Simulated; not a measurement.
## Molecular dynamics of Lu₁₂F

The input (input.yaml):

```yaml
accuracy: low
crystal:
  lattice:
    - [7.02, 0.0, 0.0]
    - [-5.265, 9.119248, 0.0]
    - [0.0, 0.0, 5.56335]
  atoms:
    - { symbol: Lu, position: [0.00325803, 0.00460658, -0.00541883] }
    - { symbol: Lu, position: [0.16778269, 0.22401896, 0.49905411] }
    - { symbol: Lu, position: [0.00018254, 0.33367001, -0.00254827] }
    - { symbol: Lu, position: [0.164215, 0.55425056, 0.49675478] }
    - { symbol: Lu, position: [0.00307007, 0.66458433, -0.00716962] }
    - { symbol: Lu, position: [0.17317525, 0.89115848, 0.50554655] }
    - { symbol: Lu, position: [0.50051251, 0.00118779, 0.00020103] }
    - { symbol: Lu, position: [0.66526354, 0.22157608, 0.49979329] }
    - { symbol: Lu, position: [0.4977669, 0.33101949, -0.00183155] }
    - { symbol: Lu, position: [0.6627079, 0.55072516, 0.50365174] }
    - { symbol: Lu, position: [0.49321996, 0.66424826, -0.00820324] }
    - { symbol: Lu, position: [0.66296565, 0.89117073, 0.50535442] }
    - { symbol: F, position: [0.83238486, 0.77742545, 0.24883748] }
basis:
  ecutwfc: 420.0
kpoints:
  mp_grid: { grid: [2, 2, 3] }
hamiltonian:
  xc: pbe
scf:
  occupations: { method: fermi_dirac, width: 0.1 }
  lower_state_search: "off"
md:
  timestep: 2
  n_steps: 80
  ensemble: nve
  temperature: 2400.0
  initial_velocities: maxwell_boltzmann
  seed: 351948
```

Command:

```bash
$ dft run input.yaml --threads 4 --pin off --max-ram 10240MiB --backend cpu --events-out ev --progress --plain --runs-dir out
```

It starts from a relaxed structure.

Output, in part (step lines):

```
md step     0: t =     0.00 fs  T =  2400.0 K  F+E_penalty+E_count = -177599.44076778 eV  E_kin = 3.722688 eV  conserved = -177595.71807981 eV  (13 SCF iters)
md step     1: t =     2.00 fs  T =  2397.4 K  F+E_penalty+E_count = -177599.43669760 eV  E_kin = 3.718617 eV  conserved = -177595.71808074 eV  (11 SCF iters)
md step     2: t =     4.00 fs  T =  2389.6 K  F+E_penalty+E_count = -177599.42464284 eV  E_kin = 3.706564 eV  conserved = -177595.71807860 eV  (11 SCF iters)
md step     3: t =     6.00 fs  T =  2376.7 K  F+E_penalty+E_count = -177599.40462509 eV  E_kin = 3.686549 eV  conserved = -177595.71807560 eV  (11 SCF iters)
md step     4: t =     8.00 fs  T =  2358.7 K  F+E_penalty+E_count = -177599.37670484 eV  E_kin = 3.658634 eV  conserved = -177595.71807034 eV  (11 SCF iters)
md step     5: t =    10.00 fs  T =  2335.7 K  F+E_penalty+E_count = -177599.34098146 eV  E_kin = 3.622918 eV  conserved = -177595.71806371 eV  (5 SCF iters)
md step     6: t =    12.00 fs  T =  2307.7 K  F+E_penalty+E_count = -177599.29759369 eV  E_kin = 3.579539 eV  conserved = -177595.71805454 eV  (5 SCF iters)
md step     7: t =    14.00 fs  T =  2274.9 K  F+E_penalty+E_count = -177599.24672007 eV  E_kin = 3.528679 eV  conserved = -177595.71804063 eV  (4 SCF iters)
md step     8: t =    16.00 fs  T =  2237.5 K  F+E_penalty+E_count = -177599.18858005 eV  E_kin = 3.470555 eV  conserved = -177595.71802459 eV  (4 SCF iters)
md step     9: t =    18.00 fs  T =  2195.5 K  F+E_penalty+E_count = -177599.12343510 eV  E_kin = 3.405429 eV  conserved = -177595.71800580 eV  (4 SCF iters)
md step    10: t =    20.00 fs  T =  2149.2 K  F+E_penalty+E_count = -177599.05158988 eV  E_kin = 3.333605 eV  conserved = -177595.71798463 eV  (11 SCF iters)
md step    11: t =    22.00 fs  T =  2098.8 K  F+E_penalty+E_count = -177598.97339328 eV  E_kin = 3.255431 eV  conserved = -177595.71796179 eV  (5 SCF iters)
md step    12: t =    24.00 fs  T =  2044.5 K  F+E_penalty+E_count = -177598.88923891 eV  E_kin = 3.171303 eV  conserved = -177595.71793592 eV  (5 SCF iters)
md step    13: t =    26.00 fs  T =  1986.7 K  F+E_penalty+E_count = -177598.79956473 eV  E_kin = 3.081658 eV  conserved = -177595.71790659 eV  (4 SCF iters)
md step    14: t =    28.00 fs  T =  1925.7 K  F+E_penalty+E_count = -177598.70485193 eV  E_kin = 2.986977 eV  conserved = -177595.71787464 eV  (3 SCF iters)
md step    15: t =    30.00 fs  T =  1861.7 K  F+E_penalty+E_count = -177598.60562233 eV  E_kin = 2.887782 eV  conserved = -177595.71783995 eV  (4 SCF iters)
md step    16: t =    32.00 fs  T =  1795.2 K  F+E_penalty+E_count = -177598.50243439 eV  E_kin = 2.784632 eV  conserved = -177595.71780259 eV  (3 SCF iters)
md step    17: t =    34.00 fs  T =  1726.6 K  F+E_penalty+E_count = -177598.39587809 eV  E_kin = 2.678114 eV  conserved = -177595.71776378 eV  (3 SCF iters)
md step    18: t =    36.00 fs  T =  1656.1 K  F+E_penalty+E_count = -177598.28656833 eV  E_kin = 2.568844 eV  conserved = -177595.71772445 eV  (4 SCF iters)
md step    19: t =    38.00 fs  T =  1584.3 K  F+E_penalty+E_count = -177598.17513726 eV  E_kin = 2.457453 eV  conserved = -177595.71768473 eV  (3 SCF iters)
md step    20: t =    40.00 fs  T =  1511.5 K  F+E_penalty+E_count = -177598.06222589 eV  E_kin = 2.344581 eV  conserved = -177595.71764505 eV  (11 SCF iters)
md step    21: t =    42.00 fs  T =  1438.2 K  F+E_penalty+E_count = -177597.94847567 eV  E_kin = 2.230870 eV  conserved = -177595.71760582 eV  (5 SCF iters)
md step    22: t =    44.00 fs  T =  1364.8 K  F+E_penalty+E_count = -177597.83452015 eV  E_kin = 2.116953 eV  conserved = -177595.71756710 eV  (4 SCF iters)
md step    23: t =    46.00 fs  T =  1291.6 K  F+E_penalty+E_count = -177597.72097745 eV  E_kin = 2.003448 eV  conserved = -177595.71752928 eV  (3 SCF iters)
md step    24: t =    48.00 fs  T =  1219.1 K  F+E_penalty+E_count = -177597.60844380 eV  E_kin = 1.890950 eV  conserved = -177595.71749339 eV  (4 SCF iters)
md step    25: t =    50.00 fs  T =  1147.6 K  F+E_penalty+E_count = -177597.49748860 eV  E_kin = 1.780029 eV  conserved = -177595.71746005 eV  (3 SCF iters)
md step    26: t =    52.00 fs  T =  1077.4 K  F+E_penalty+E_count = -177597.38865063 eV  E_kin = 1.671221 eV  conserved = -177595.71742918 eV  (4 SCF iters)
md step    27: t =    54.00 fs  T =  1009.0 K  F+E_penalty+E_count = -177597.28243638 eV  E_kin = 1.565036 eV  conserved = -177595.71740061 eV  (3 SCF iters)
md step    28: t =    56.00 fs  T =   942.5 K  F+E_penalty+E_count = -177597.17931938 eV  E_kin = 1.461946 eV  conserved = -177595.71737382 eV  (4 SCF iters)
md step    29: t =    58.00 fs  T =   878.3 K  F+E_penalty+E_count = -177597.07974084 eV  E_kin = 1.362392 eV  conserved = -177595.71734857 eV  (4 SCF iters)
md step    30: t =    60.00 fs  T =   816.7 K  F+E_penalty+E_count = -177596.98411130 eV  E_kin = 1.266786 eV  conserved = -177595.71732522 eV  (11 SCF iters)
md step    31: t =    62.00 fs  T =   757.8 K  F+E_penalty+E_count = -177596.89281302 eV  E_kin = 1.175510 eV  conserved = -177595.71730342 eV  (4 SCF iters)
md step    32: t =    64.00 fs  T =   702.0 K  F+E_penalty+E_count = -177596.80620277 eV  E_kin = 1.088920 eV  conserved = -177595.71728314 eV  (4 SCF iters)
md step    33: t =    66.00 fs  T =   649.4 K  F+E_penalty+E_count = -177596.72461497 eV  E_kin = 1.007351 eV  conserved = -177595.71726409 eV  (4 SCF iters)
md step    34: t =    68.00 fs  T =   600.3 K  F+E_penalty+E_count = -177596.64836497 eV  E_kin = 0.931119 eV  conserved = -177595.71724599 eV  (4 SCF iters)
md step    35: t =    70.00 fs  T =   554.8 K  F+E_penalty+E_count = -177596.57775211 eV  E_kin = 0.860523 eV  conserved = -177595.71722924 eV  (3 SCF iters)
md step    36: t =    72.00 fs  T =   513.1 K  F+E_penalty+E_count = -177596.51306255 eV  E_kin = 0.795850 eV  conserved = -177595.71721289 eV  (4 SCF iters)
md step    37: t =    74.00 fs  T =   475.4 K  F+E_penalty+E_count = -177596.45457127 eV  E_kin = 0.737374 eV  conserved = -177595.71719738 eV  (4 SCF iters)
md step    38: t =    76.00 fs  T =   441.8 K  F+E_penalty+E_count = -177596.40254313 eV  E_kin = 0.685360 eV  conserved = -177595.71718335 eV  (4 SCF iters)
md step    39: t =    78.00 fs  T =   412.6 K  F+E_penalty+E_count = -177596.35723208 eV  E_kin = 0.640063 eV  conserved = -177595.71716952 eV  (3 SCF iters)
md step    40: t =    80.00 fs  T =   387.9 K  F+E_penalty+E_count = -177596.31887824 eV  E_kin = 0.601722 eV  conserved = -177595.71715616 eV  (9 SCF iters)
md step    41: t =    82.00 fs  T =   367.8 K  F+E_penalty+E_count = -177596.28770247 eV  E_kin = 0.570558 eV  conserved = -177595.71714441 eV  (5 SCF iters)
md step    42: t =    84.00 fs  T =   352.5 K  F+E_penalty+E_count = -177596.26389772 eV  E_kin = 0.546763 eV  conserved = -177595.71713489 eV  (5 SCF iters)
md step    43: t =    86.00 fs  T =   342.0 K  F+E_penalty+E_count = -177596.24761775 eV  E_kin = 0.530489 eV  conserved = -177595.71712874 eV  (4 SCF iters)
md step    44: t =    88.00 fs  T =   336.4 K  F+E_penalty+E_count = -177596.23896350 eV  E_kin = 0.521837 eV  conserved = -177595.71712661 eV  (4 SCF iters)
md step    45: t =    90.00 fs  T =   335.8 K  F+E_penalty+E_count = -177596.23796859 eV  E_kin = 0.520839 eV  conserved = -177595.71712939 eV  (4 SCF iters)
md step    46: t =    92.00 fs  T =   340.0 K  F+E_penalty+E_count = -177596.24458530 eV  E_kin = 0.527447 eV  conserved = -177595.71713826 eV  (3 SCF iters)
md step    47: t =    94.00 fs  T =   349.1 K  F+E_penalty+E_count = -177596.25867289 eV  E_kin = 0.541520 eV  conserved = -177595.71715331 eV  (4 SCF iters)
md step    48: t =    96.00 fs  T =   362.8 K  F+E_penalty+E_count = -177596.27999030 eV  E_kin = 0.562815 eV  conserved = -177595.71717492 eV  (4 SCF iters)
md step    49: t =    98.00 fs  T =   381.0 K  F+E_penalty+E_count = -177596.30819411 eV  E_kin = 0.590991 eV  conserved = -177595.71720309 eV  (3 SCF iters)
md step    50: t =   100.00 fs  T =   403.3 K  F+E_penalty+E_count = -177596.34284308 eV  E_kin = 0.625606 eV  conserved = -177595.71723668 eV  (11 SCF iters)
md step    51: t =   102.00 fs  T =   429.5 K  F+E_penalty+E_count = -177596.38340828 eV  E_kin = 0.666134 eV  conserved = -177595.71727472 eV  (4 SCF iters)
md step    52: t =   104.00 fs  T =   459.0 K  F+E_penalty+E_count = -177596.42928866 eV  E_kin = 0.711973 eV  conserved = -177595.71731589 eV  (3 SCF iters)
md step    53: t =   106.00 fs  T =   491.6 K  F+E_penalty+E_count = -177596.47982992 eV  E_kin = 0.762471 eV  conserved = -177595.71735869 eV  (5 SCF iters)
md step    54: t =   108.00 fs  T =   526.7 K  F+E_penalty+E_count = -177596.53434456 eV  E_kin = 0.816942 eV  conserved = -177595.71740241 eV  (4 SCF iters)
md step    55: t =   110.00 fs  T =   563.9 K  F+E_penalty+E_count = -177596.59213184 eV  E_kin = 0.874686 eV  conserved = -177595.71744607 eV  (3 SCF iters)
md step    56: t =   112.00 fs  T =   602.8 K  F+E_penalty+E_count = -177596.65249587 eV  E_kin = 0.935007 eV  conserved = -177595.71748838 eV  (4 SCF iters)
md step    57: t =   114.00 fs  T =   642.9 K  F+E_penalty+E_count = -177596.71476107 eV  E_kin = 0.997233 eV  conserved = -177595.71752831 eV  (4 SCF iters)
md step    58: t =   116.00 fs  T =   683.8 K  F+E_penalty+E_count = -177596.77828396 eV  E_kin = 1.060719 eV  conserved = -177595.71756502 eV  (4 SCF iters)
md step    59: t =   118.00 fs  T =   725.2 K  F+E_penalty+E_count = -177596.84246208 eV  E_kin = 1.124863 eV  conserved = -177595.71759902 eV  (4 SCF iters)
md step    60: t =   120.00 fs  T =   766.6 K  F+E_penalty+E_count = -177596.90673996 eV  E_kin = 1.189110 eV  conserved = -177595.71763008 eV  (10 SCF iters)
md step    61: t =   122.00 fs  T =   807.8 K  F+E_penalty+E_count = -177596.97061317 eV  E_kin = 1.252956 eV  conserved = -177595.71765762 eV  (5 SCF iters)
md step    62: t =   124.00 fs  T =   848.4 K  F+E_penalty+E_count = -177597.03363025 eV  E_kin = 1.315949 eV  conserved = -177595.71768156 eV  (5 SCF iters)
md step    63: t =   126.00 fs  T =   888.2 K  F+E_penalty+E_count = -177597.09539354 eV  E_kin = 1.377691 eV  conserved = -177595.71770220 eV  (4 SCF iters)
md step    64: t =   128.00 fs  T =   927.0 K  F+E_penalty+E_count = -177597.15555882 eV  E_kin = 1.437839 eV  conserved = -177595.71772000 eV  (4 SCF iters)
md step    65: t =   130.00 fs  T =   964.5 K  F+E_penalty+E_count = -177597.21383436 eV  E_kin = 1.496100 eV  conserved = -177595.71773440 eV  (4 SCF iters)
md step    66: t =   132.00 fs  T =  1000.7 K  F+E_penalty+E_count = -177597.26997868 eV  E_kin = 1.552233 eV  conserved = -177595.71774582 eV  (4 SCF iters)
md step    67: t =   134.00 fs  T =  1035.4 K  F+E_penalty+E_count = -177597.32379732 eV  E_kin = 1.606042 eV  conserved = -177595.71775495 eV  (4 SCF iters)
md step    68: t =   136.00 fs  T =  1068.5 K  F+E_penalty+E_count = -177597.37513833 eV  E_kin = 1.657377 eV  conserved = -177595.71776135 eV  (3 SCF iters)
md step    69: t =   138.00 fs  T =  1099.9 K  F+E_penalty+E_count = -177597.42388617 eV  E_kin = 1.706121 eV  conserved = -177595.71776554 eV  (4 SCF iters)
md step    70: t =   140.00 fs  T =  1129.6 K  F+E_penalty+E_count = -177597.46995499 eV  E_kin = 1.752186 eV  conserved = -177595.71776897 eV  (11 SCF iters)
md step    71: t =   142.00 fs  T =  1157.6 K  F+E_penalty+E_count = -177597.51328012 eV  E_kin = 1.795508 eV  conserved = -177595.71777191 eV  (4 SCF iters)
md step    72: t =   144.00 fs  T =  1183.7 K  F+E_penalty+E_count = -177597.55381002 eV  E_kin = 1.836036 eV  conserved = -177595.71777424 eV  (3 SCF iters)
md step    73: t =   146.00 fs  T =  1208.0 K  F+E_penalty+E_count = -177597.59149798 eV  E_kin = 1.873722 eV  conserved = -177595.71777646 eV  (4 SCF iters)
md step    74: t =   148.00 fs  T =  1230.4 K  F+E_penalty+E_count = -177597.62629476 eV  E_kin = 1.908515 eV  conserved = -177595.71777932 eV  (4 SCF iters)
md step    75: t =   150.00 fs  T =  1250.9 K  F+E_penalty+E_count = -177597.65814374 eV  E_kin = 1.940360 eV  conserved = -177595.71778333 eV  (3 SCF iters)
md step    76: t =   152.00 fs  T =  1269.5 K  F+E_penalty+E_count = -177597.68697782 eV  E_kin = 1.969190 eV  conserved = -177595.71778804 eV  (4 SCF iters)
md step    77: t =   154.00 fs  T =  1286.1 K  F+E_penalty+E_count = -177597.71271953 eV  E_kin = 1.994926 eV  conserved = -177595.71779306 eV  (3 SCF iters)
md step    78: t =   156.00 fs  T =  1300.7 K  F+E_penalty+E_count = -177597.73528333 eV  E_kin = 2.017485 eV  conserved = -177595.71779862 eV  (3 SCF iters)
md step    79: t =   158.00 fs  T =  1313.1 K  F+E_penalty+E_count = -177597.75458035 eV  E_kin = 2.036777 eV  conserved = -177595.71780383 eV  (4 SCF iters)
md step    80: t =   160.00 fs  T =  1323.4 K  F+E_penalty+E_count = -177597.77052475 eV  E_kin = 2.052717 eV  conserved = -177595.71780808 eV  (10 SCF iters)
```

All steps were run. The conserved energy stayed within 0.074 meV per atom of its start (net change 0.021 meV per atom), so the integration is sound. A run of 0.16 ps of so small a system gives no equilibrium averages. Limits of this set-up: coarse k mesh, odd electron count without spin, a small cell, in which the defect meets its images, low accuracy level.

Mean squared displacements from the first frame to the last, about the centre of mass: Lu 0.11 Å², F 0.13 Å².

Last frame:

```xyz
13
Lattice="7.0200 0.0000 0.0000 -5.2650 9.1192 0.0000 0.0000 0.0000 5.5633" Properties=species:S:1:pos:R:3
Lu -0.051 0.285 0.004
Lu -0.007 1.996 2.669
Lu -1.807 3.227 -0.417
Lu -1.908 5.168 2.538
Lu -3.402 6.355 -0.295
Lu -3.470 8.143 2.611
Lu 3.595 -0.037 0.118
Lu 3.584 1.671 2.635
Lu 1.823 2.920 0.231
Lu 1.450 4.806 3.234
Lu 0.096 6.143 0.242
Lu 0.053 7.910 3.038
F 1.818 7.450 1.380
```

The run took 17 min on 4 threads of Arm Neoverse V2 (shared host), peak memory 1.8 GiB.
